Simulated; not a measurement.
Results of a calculation; reference values are marked as such.
Sg+, configuration [Rn] 5f13.5 6d3.5 7s2 (fractional occupations, a model configuration). Code: a radial shooting solver on a logarithmic mesh with Libxc functionals. Model: scalar-relativistic Kohn-Sham, PBE, spin-polarised, spherical densities, finite nucleus; open shells are filled with parallel spins first (spin-orbit coupling, left out, can overturn this in heavy ions); Fermi nuclear charge, rms radius 5.97 fm (estimated from 0.836 A^(1/3) + 0.57 fm).

X-ray form factor f0, the Fourier transform of the density (f0(0) = 105):

| sin(theta)/lambda (1/angstrom) | f0 (electrons) |
|---|---|
| 0.05 | 103.709 |
| 0.1 | 100.286 |
| 0.15 | 95.686 |
| 0.2 | 90.710 |
| 0.25 | 85.776 |
| 0.3 | 81.038 |
| 0.4 | 72.342 |
| 0.5 | 64.823 |
| 0.6 | 58.493 |
| 0.8 | 48.770 |
| 1 | 41.783 |
| 1.25 | 35.371 |
| 1.5 | 30.380 |
| 2 | 22.535 |

The calculation behind this took 0.46 s of wall time on one thread (processor not recorded).
